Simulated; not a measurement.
# Ligand exchange: Sc(CH3)2F + B(CH3)2(NH2) → Sc(CH3)2(NH2) + B(CH3)2F

Gas-phase species: Sc(CH3)2F, singlet; B(CH3)2(NH2), singlet; Sc(CH3)2(NH2), singlet; B(CH3)2F, singlet. The partners trade F for NH2: Sc–F and B–NH2 bonds give way to Sc–NH2 and B–F.

Shapes, held fixed at every level: PBE0-D4/def2-TZVP. Flexible molecules stand in one conformer, not always the lowest. Programs: an electronic-structure code. Electronic energies: no zero-point or thermal term.

```
               level                    kind  ΔE (kJ/mol)  less CCSD(T)/def2-TZVPP core time (sum over the molecules)
       HF/def2-TZVPP            Hartree–Fock        +98.7                     -6.0                                  –
    SPW92/def2-TZVPP                     LDA       +111.0                     +6.3                               20 s
   PBE-D4/def2-TZVPP                     GGA       +109.5                     +4.8                               34 s
r2SCAN-D4/def2-TZVPP                meta-GGA       +106.9                     +2.2                               63 s
  wB97M-V/def2-TZVPP  range-separated hybrid       +107.5                     +2.8                            2.5 min
   B2PLYP/def2-TZVPP           double hybrid       +106.5                     +1.8                               70 s
  CCSD(T)/def2-TZVPP   coupled cluster or CI       +104.7                      0.0                                  –
```

The highest level, CCSD(T)/def2-TZVPP, gives ΔE = +104.7 kJ/mol; the levels span +98.7 to +111.0. The column of differences is taken from that level and isn't an error. No measured value is set beside it here. Outer-core shells of Sc are correlated, in sets that cover them unevenly. Core time is wall time times threads, on shared x86 and Arm servers, and rough.

Time and hardware: 26 timed runs behind this (inputs of 10 to 12 atoms) took 0.65 s to 4.2 min of wall time each (median 5.8 s), on 2 to 4 threads of Arm Neoverse V1 or Arm Neoverse V2 (where recorded). For example: PBE-D4/def2-TZVPP single point (4 runs), 1.2 to 4 s each; r2SCAN-D4/def2-TZVPP single point (4 runs), 2.6 to 6.5 s each; CCSD(T)/def2-TZVPP single point (4 runs), 42 s to 4.2 min each; PBE0-D4/def2-TZVP vibrational analysis (2 runs), 57 s to 3.2 min each. This isn't a like-for-like benchmark. Some hosts were shared, and the program was a development build.
